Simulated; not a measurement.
Ac27+, 62 electrons, occupied as [Kr] 4d10 4f14 5s2.

All-electron calculation, scalar-relativistic Kohn-Sham, LDA (Slater exchange, VWN5 correlation), spin-polarised, spherical densities, finite nucleus; Fermi nuclear charge, rms radius 5.6697 fm. Program: a radial shooting solver on a logarithmic mesh with Libxc functionals.

Energy parts (eV):
part                       energy
total                  -690332.55
kinetic                 801411.28
electron-nucleus      -1693262.82
Hartree                 212514.98
exchange-correlation    -10996.00

Orbitals (lengths in bohr, moments of r in powers of bohr; r(max) is where P^2 peaks):
| orbital | occ. | eigenvalue (eV) | <r^2> | <r> | r(max) |
|---|---|---|---|---|---|
| 1s | 2 | -107648.6 | 0.0002876 | 0.01434 | 0.008625 |
| 2s | 2 | -20467.20 | 0.004313 | 0.06023 | 0.05083 |
| 2p | 6 | -17322.92 | 0.003789 | 0.05561 | 0.04302 |
| 3s | 2 | -5629.216 | 0.02758 | 0.1552 | 0.1435 |
| 3p | 6 | -4747.515 | 0.02918 | 0.1586 | 0.1454 |
| 3d | 10 | -3941.842 | 0.02420 | 0.1439 | 0.1185 |
| 4s | 2 | -1907.486 | 0.1270 | 0.3356 | 0.3193 |
| 4p | 6 | -1616.035 | 0.1459 | 0.3588 | 0.3391 |
| 4d | 10 | -1309.427 | 0.1575 | 0.3705 | 0.3416 |
| 4f | 14 | -980.3890 | 0.1537 | 0.3637 | 0.2964 |
| 5s | 2 | -884.4392 | 0.4761 | 0.6541 | 0.6427 |
| 5p | 0 | -779.5471 | 0.5566 | 0.7063 | 0.6960 |
| 6s | 0 | -516.7103 | 1.313 | 1.087 | 1.122 |

The highest occupied level is 5s at -884.44 eV. Summed over all electrons, <r^2> = 6.313 bohr^2, which gives a Langevin (diamagnetic) susceptibility term of -5 x 10^-6 cm^3/mol.

Time and hardware: the run behind this took 0.21 s of wall time on one thread (processor not recorded).
